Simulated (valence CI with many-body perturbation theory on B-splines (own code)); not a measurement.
**Cn CVII: what the settings do**

Calculated by valence CI with perturbative core correlation (CI+MBPT): four valence electrons over a frozen Dirac-Fock core [He], radial functions for each j: 6 s, 6 p, 5 d, 3 f, 1 g, with the one-electron correlation potential Σ1 (screened to all orders), the two-electron term Σ2, the three-electron term Σ3, Breit, model QED; selected single and double excitations, second order for the rest, scaled by the run's own slope (own B-spline code, finite nucleus).

No measured spectrum was set against this ion. As an estimate, large intervals hold to a few tenths of a per cent, small ones and those within an open d or f shell to about a per cent. The start configuration was taken from a lighter ion of the sequence.

The reference run has the lowest level (2s^2 2p1/2^2) J=0 and an ionisation energy of 52471.9 eV. Its largest variational space holds 7255 state functions.

Levels are named by their leading jj configuration (3d3/2^4 stands for four electrons in 3d with j = 3/2), which in mixed levels can hold well under half, so a name can repeat and another be missing. Letters in brackets count levels of one name in rising energy.

Changed runs:
A. core polarisation of operators on → off
B. scale of Σ2 1 → 0
C. QED terms on → off
D. box radius (bohr) 0.5455 → 0.14 (bad on purpose)

Excitation energies of the reference run in eV, and shifts in cm⁻¹:

```
                     Level  Reference  A      B        C
    (2s^2 2p1/2 2p3/2) J=1      11222  0  -1296   +46517
    (2s^2 2p1/2 2p3/2) J=2      11230  0  -1583   +46343
    (2s 2p1/2^2 2p3/2) J=2      11764  0  +5002  +694868
    (2s 2p1/2^2 2p3/2) J=1      11931  0  +6738  +695931
        (2s^2 2p3/2^2) J=2      22585  0  -1369  +104216
        (2s^2 2p3/2^2) J=0      22706  0  -1788  +104936
(2s 2p1/2 2p3/2^2) J=2 [a]      22972  0  +1421  +745448
    (2s 2p1/2 2p3/2^2) J=3      23007  0  +2119  +744573
    (2s 2p1/2 2p3/2^2) J=0      23168  0  +1182  +746880
(2s 2p1/2 2p3/2^2) J=2 [b]      23200  0  +3830  +746237
(2s 2p1/2 2p3/2^2) J=1 [a]      23204  0  +4485  +746107
(2s 2p1/2 2p3/2^2) J=1 [b]      23208  0  +2948  +745925
    Ionisation energy (eV)    52471.9  0  -0.28    +24.7
```

No effect on these energies: A.

Run D: It gave no result. The program said: "need at least one array to concatenate".

Run times: 5 timed runs behind this (1 unconverged or failed) lasted 1.7 to 5.6 s of wall time each (median 5.2 s), on one thread of Arm Neoverse V1. The hosts were shared with other jobs.
